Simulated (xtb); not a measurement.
Cl6In2, singlet, from a rough starting geometry (GFN-xTB shapes and energies of metal compounds can be far from the true ones); GFN2-xTB (xtb).

The xtb input:
```
$ xtb mol.xyz --gfn 2 --opt vtight --json

# file mol.xyz
8

In     1.81373313    -0.03655973     0.01701444
In    -1.79839287     0.00085292     0.03223030
Cl     0.06012173     1.75256632    -0.04097968
Cl     2.80190931    -0.00220903     2.02984590
Cl     2.75203413    -0.00171255    -2.08380569
Cl    -0.01332265    -1.70612559     0.03486065
Cl    -2.75998805     0.00465444     2.06845422
Cl    -2.78822663     0.00922872    -2.08457880
```

Output, abridged:

```
   ID    Z sym.   atoms
    1   49 In     1, 2
    2   17 Cl     3-8

           -------------------------------------------------
          |                Calculation Setup                |
           -------------------------------------------------

molecular fragmentation (1/2 indicates fragments):
11111112
# atoms in fragment 1/2:     7     1
 fragment masses (1/2) :      406.90       35.45
CMA distance (Bohr)    :   7.174
constraining FC (au)   :  0.0500

           -------------------------------------------------
          |                 G F N 2 - x T B                 |
           -------------------------------------------------

          ...................................................
          :                      SETUP                      :
          :.................................................:
          :  # basis functions                  80          :
          :  # atomic orbitals                  72          :
          :  # shells                           24          :
          :  # electrons                        48          :
          :  max. iterations                   250          :
          :  Hamiltonian                  GFN2-xTB          :
          :  restarted?                      false          :
          :  GBSA solvation                  false          :
          :  PC potential                    false          :
          :  electronic temp.          300.0000000     K    :
          :  accuracy                    1.0000000          :
          :  -> integral cutoff          0.2500000E+02      :
          :  -> integral neglect         0.1000000E-07      :
          :  -> SCF convergence          0.1000000E-05 Eh   :
          :  -> wf. convergence          0.1000000E-03 e    :
          :  Broyden damping             0.4000000          :
          :  net charge                          0          :
          :  unpaired electrons                  0          :
          ...................................................

 iter      E             dE          RMSdq      gap      omega  full diag
   1    -30.1130590 -0.301131E+02  0.271E+01    3.55       0.0  T
   2    -30.1169200 -0.386103E-02  0.142E+01    3.59       1.0  T
   3    -30.1158636  0.105635E-02  0.394E+00    3.35       1.0  T
   4    -30.1182884 -0.242472E-02  0.790E-01    3.49       1.0  T
   5    -30.1183704 -0.820209E-04  0.345E-01    3.48       1.0  T
   6    -30.1184123 -0.419635E-04  0.745E-02    3.48       1.0  T
[...]
         :: total energy             -30.104161865310 Eh    ::
 * total energy  :   -30.1041619 Eh     change       -0.1214282E-09 Eh
 * total energy  :   -30.1050065 Eh     change       -0.8446651E-03 Eh
 * total energy  :   -30.1057252 Eh     change       -0.7186436E-03 Eh
 * total energy  :   -30.1057418 Eh     change       -0.1667528E-04 Eh
 * total energy  :   -30.1057489 Eh     change       -0.7075658E-05 Eh
 * total energy  :   -30.1057516 Eh     change       -0.2702766E-05 Eh
 * total energy  :   -30.1057521 Eh     change       -0.5103428E-06 Eh
 * total energy  :   -30.1057526 Eh     change       -0.5093978E-06 Eh
 * total energy  :   -30.1057526 Eh     change       -0.6780105E-09 Eh
   *** GEOMETRY OPTIMIZATION CONVERGED AFTER 9 ITERATIONS ***
         :: total energy             -30.105752648209 Eh    ::
[...]
     2  49 In       3.399     0.191   274.220    31.244
     3  17 Cl       1.531    -0.051   100.767    15.358
     4  17 Cl       0.788    -0.070   101.208    15.389
     5  17 Cl       0.788    -0.070   101.203    15.389
     6  17 Cl       1.531    -0.051   100.768    15.358
     7  17 Cl       0.788    -0.070   101.209    15.389
     8  17 Cl       0.788    -0.070   101.201    15.389

 Mol. C6AA /au·bohr⁶  :       8664.362271
 Mol. C8AA /au·bohr⁸  :     622643.062925
 Mol. α(0) /au        :        154.759634

Wiberg/Mayer (AO) data.
largest (>0.10) Wiberg bond orders for each atom

 ---------------------------------------------------------------------------
     #   Z sym  total        # sym  WBO       # sym  WBO       # sym  WBO
 ---------------------------------------------------------------------------
     1  49 In   3.405 --     5 Cl   1.107     4 Cl   1.107     3 Cl   0.580
                             6 Cl   0.580
     2  49 In   3.405 --     8 Cl   1.107     7 Cl   1.107     3 Cl   0.580
                             6 Cl   0.580
     3  17 Cl   1.594 --     2 In   0.580     1 In   0.580
     4  17 Cl   1.463 --     1 In   1.107     5 Cl   0.184
     5  17 Cl   1.463 --     1 In   1.107     4 Cl   0.184
     6  17 Cl   1.594 --     2 In   0.580     1 In   0.580
     7  17 Cl   1.463 --     2 In   1.107     8 Cl   0.184
     8  17 Cl   1.464 --     2 In   1.107     7 Cl   0.184
 ---------------------------------------------------------------------------

Topologies differ in total number of bonds
Writing topology from bond orders to xtbtopo.mol

molecular dipole:
                 x           y           z       tot (Debye)
 q only:       -0.000       0.000      -0.001
   full:       -0.000       0.000      -0.001       0.002
molecular quadrupole (traceless):
                xx          xy          yy          xz          yz          zz
 q only:       -0.632       0.021       2.674      -0.004      -0.021      -2.042
  q+dip:       -4.980       0.058       4.095       0.029      -0.014       0.885
   full:        0.504       0.034       5.783      -0.029      -0.053      -6.287

optimized geometry written to: xtbopt.xyz

           -------------------------------------------------
          | TOTAL ENERGY              -30.105752648209 Eh   |
          | GRADIENT NORM               0.000107151905 Eh/α |
          | HOMO-LUMO GAP               3.619417602471 eV   |
           -------------------------------------------------
```
